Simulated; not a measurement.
The numbers below are computed, except where a source is named.
Numerical settings for the polonium ion Po+, [Hg] 6p3. Code: a radial shooting solver on a logarithmic mesh with Libxc functionals. Model: Dirac Kohn-Sham, BLYP, spin-unpolarised, spherical densities, finite nucleus; open shells fill j = l - 1/2 first; Fermi nuclear charge, rms radius 5.5628 fm. The defaults (mesh step 0.008 in ln r, mesh end at 40 bohr or more with all orbitals vanishing there, Anderson mixing 0.5 over 9 steps, residual threshold near 1e-9 with the energy settled to 1e-9 hartree or 1e-11 of itself, here a cap of 85 iterations) give E = -22241.257 hartree and 6p3/2 at -11.735 eV in 15 iterations. Run on one thread of a shared host, so times are rough (Intel(R) Xeon(R) 6975P-C): 0.15 s of CPU time, 0.15 s wall, 15 iterations on 2360 mesh points. Changes against that run (0 stands for a change within the tolerance of the run):

setting,iterations,converged,E (mhartree),e(6p3/2) (meV),CPU (s)
mesh step in ln r 0.12,4,no,diverged,-,0.01
mesh step in ln r 0.08,2,no,diverged,-,0.02
mesh step in ln r 0.2,4,no,diverged,-,0.01
residual threshold 1e-05,11,yes,0,-0.0721,0.12
residual threshold 0.001,8,yes,0,+1.95,0.1
mixing 0.2,18,yes,0,0,0.17
"linear mixing, mixing 0.05",85,no,+0.0495,-58.4,0.74
"linear mixing, mixing 0.2",85,no,0,0,0.58
mixing history 2,19,yes,0,0,0.16
iteration cap 3,3,no,+33.4,-679,0.05

No run marked as converged misses the energy by more than 1 mhartree. A mesh that ends early acts as a hard wall.
